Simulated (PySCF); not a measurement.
Structure problem from calculated spectra and properties.

Formula: C5H5NS.

| Item | Value |
| --- | --- |
| NMR, other nuclei | isotropic shieldings of nuclei other than C and H, by class: -109 (1 N), 330 (1 S) ppm [GIAO PBE0/pcSseg-1] |
| Dipole | 0.90 D [PBE0/pcSseg-1] |
| 13C NMR | chemical shifts (computed TMS as zero) by class: 163.4 (1 C), 145.6 (1 C), 136.1 (1 C), 132.7 (1 C), 130.2 (1 C) ppm [GIAO PBE0/pcSseg-1] |
| 1H NMR | chemical shifts (computed TMS as zero) by class: 7.81 (1 H), 7.40 (1 H), 7.10 (1 H), 7.08 (1 H), 6.93 (1 H) ppm [GIAO PBE0/pcSseg-1] |
| Rotational structure | rotational constants A, B, C: 5.025, 1.994, 1.427 GHz [GFN2-xTB] |

Gas-phase values; electronic properties from PySCF, density fitting. Levels stand in brackets. Geometry: GFN2-xTB, one conformer, isolated molecule. NMR classes are plain means over equivalent atoms (diastereotopic ones count apart unless rotation or inversion swaps them), as if these changed places fast.

Question: Propose a structure and show how it fits.

Answer: Numbering: `[CH2:1]=[N:2][c:3]1[cH:4][cH:5][cH:6][s:7]1`. Its formula, C5H5NS, gives 4 degrees of unsaturation: 1 ring and 3 π bonds in the structure found (Kekulé form). 5 carbons fall into 5 classes; from least to most shielded: aromatic carbon bearing nitrogen [C3] (163.4 ppm), imine carbon [C1] (145.6 ppm), aromatic CH carbon [C4] (136.1 ppm), aromatic CH next to a ring sulfur [C6] (132.7 ppm), aromatic CH carbon [C5] (130.2 ppm). Hydrogen classes from least to most shielded: 1 H on an imine carbon, C1 (7.81 ppm), 1 H on an aromatic CH carbon, C4 (7.40 ppm), 1 H on an aromatic CH next to a ring sulfur, C6 (7.10 ppm), 1 H on an aromatic CH carbon, C5 (7.08 ppm), 1 H on an imine carbon, C1 (6.93 ppm). The other shieldings belong to: -109 ppm, imine nitrogen [N2]; 330 ppm, thiophene-type sulfur [S7]. The optimised geometry has point group Cs and is an asymmetric top. Structure: `c1csc(c1)N=C`. Computed isomers that give other values at the same levels: `C=Cc1cnsc1` (13C chemical shifts (computed TMS as zero) by class: 156.8 (1 C), 155.4 (1 C), 141.5 (1 C), 135.6 (1 C), 120.7 (1 C) ppm); `C=Nc1ccsc1` (13C chemical shifts (computed TMS as zero) by class: 157.7 (1 C), 152.9 (1 C), 134.3 (1 C), 132.8 (1 C), 113.8 (1 C) ppm); `[H]/N=C\c1cccs1` (13C chemical shifts (computed TMS as zero) by class: 161.8 (1 C), 149.8 (1 C), 138.3 (1 C), 132.6 (1 C), 127.7 (1 C) ppm). The assignments are read from this structure; whether some other isomer fits the data as well wasn't checked.

Conformer computed: `[CH2:1]=[N:2][c:3]1[cH:4][cH:5][cH:6][s:7]1`: C1–N2–C3–C4 180°.

Timing: 4 timed runs behind this (PBE0/pcSseg-1 NMR shielding; inputs of 12 atoms) took 12 to 27 s of wall time each, on one thread (processor not recorded).
